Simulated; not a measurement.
Harmonic frequencies (cm⁻¹) at PBE0-D4/def2-TZVP from the program: 38, 101, 103, 166, 190, 418, 455, 530, 565, 605, 679, 731, 754, 772, 784, 890, 906, 952, 982, 985, 1273, 1383, 1450, 1450, 1960, 1961, 2187, 2191, 3049, 3054, 3120, 3135, 3136.

Each molecule was computed in one conformer, which needn't be the lowest.

(1) Which molecule is it?
A. `C[SiH2][CH2][GaH2]`
B. `CC[SiH2][GaH2]`
C. `[SiH3]C[CH2][GaH2]`
D. `[CH3][Ga]([CH3])[SiH3]`

## Answers

(1) A.

Wall-clock times of runs on species here: PBE0-D4/def2-TZVP vibrational analysis (4 runs), 1.9 to 3.9 min each. They ran on 4 threads of Arm Neoverse V1 or Intel Xeon 6975P-C. Shared hosts; development build.
